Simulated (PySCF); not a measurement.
Lowest triplet excitation (TDA) (eV) of eight silicon and germanium compounds: TDA-PBE beside TDA-PBE0, computed with PySCF for isolated molecules in the bases named; differences from unrounded values. The eight are the first of their class met in an unordered collection, after screening for sound electronic states; none was chosen by its value. Each molecule has one DFT geometry for both levels.

```csv
molecule,basis,TDA-PBE0
"Cl2H4SSi2, SMILES Cl[SiH2]S[SiH2]Cl",def2-SVPD,5.63
"Si(H)2(Cl)(NMe2) (C2H8ClNSi), SMILES CN(C)[SiH2]Cl",def2-SVPD,5.74
"C2H7ClOSi2, SMILES O[SiH2]/C(Cl)=C/[SiH3]",def2-SVPD,3.69
"C₃H₈ClNSi, SMILES C(=N\C)/[Si@@H](C)Cl",def2-SVPD,3.49
"Si(F)(Cl)(Me)(OH) (CH4ClFOSi), SMILES C[Si](O)(F)Cl",def2-SVPD,7.81
"SiHFBr2, SMILES F[SiH](Br)Br",def2-SVPD,6.10
"C₂H₉ClSi₃, SMILES [SiH3][SiH2][SiH2]C(Cl)=C",def2-SVPD,3.87
"C₂H₁₀FNSi₂, SMILES FC[SiH2]NC[SiH3]",def2-SVPD,5.37
```

Estimate the TDA-PBE values and say how TDA-PBE differs from TDA-PBE0 over the set. (Estimate from the structure and the level; the computed values follow.)


```csv
molecule,TDA-PBE,difference
"Cl2H4SSi2, SMILES Cl[SiH2]S[SiH2]Cl",5.15,-0.48
"Si(H)2(Cl)(NMe2) (C2H8ClNSi), SMILES CN(C)[SiH2]Cl",5.07,-0.67
"C2H7ClOSi2, SMILES O[SiH2]/C(Cl)=C/[SiH3]",3.72,0.03
"C₃H₈ClNSi, SMILES C(=N\C)/[Si@@H](C)Cl",3.34,-0.14
"Si(F)(Cl)(Me)(OH) (CH4ClFOSi), SMILES C[Si](O)(F)Cl",6.97,-0.84
"SiHFBr2, SMILES F[SiH](Br)Br",5.62,-0.48
"C₂H₉ClSi₃, SMILES [SiH3][SiH2][SiH2]C(Cl)=C",3.89,0.02
"C₂H₁₀FNSi₂, SMILES FC[SiH2]NC[SiH3]",4.72,-0.65
```
TDA-PBE lies below TDA-PBE0 in 6 and above it in 2 of the eight; the mean signed difference is -0.40 and the largest -0.84 eV.
